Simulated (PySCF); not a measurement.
Compound: C3H8Ge.
Atom-mapped SMILES: `[CH2:1]1[CH2:2][GeH2:3][CH2:4]1`

Lines to be assigned: C 1s: 289.93 (area 2), 290.58 (area 1) eV.

Computed with delta-SCF UKS SCAN, pcX-2 on the ionised atom, pcseg-1 elsewhere, spin-free X2C in PySCF 2.14.0. Geometry: PBE0-D3(BJ)/def2-SVP; no solvent, vibrations or thermal averaging.

Task: Order the carbon atoms by C 1s binding energy.

Result: 289.93 eV: C2/C4 (sp3 carbon bound to germanium); 290.58 eV: C1 (four-membered-ring carbon). Lowest listed C 1s: C2/C4, bonded to C, 2 H and Ge. Highest, 0.65 eV above it: C1, bonded to 2 C and 2 H.

Bonded neighbours of each site: C1: 2 C and 2 H; C2/C4: C, 2 H and Ge.

Task: Which photon energy gives electrons from C 1s of C1 a kinetic energy of 50 eV, and what is their de Broglie wavelength?

Result: hν = 290.58 + 50 = 340.58 eV, recoil neglected; λ = 12.264 Å/√(E/eV) = 1.73 Å.

Atoms equivalent by their bonding share one computed value, that of the first of them. No level of germanium is listed.

Cost: the PySCF run behind this (12 atoms in its input) took 15 s (wall time) on one thread of Arm Neoverse V2, with a peak memory of 0.59 GiB. The host was shared with other jobs, which can slow a run.
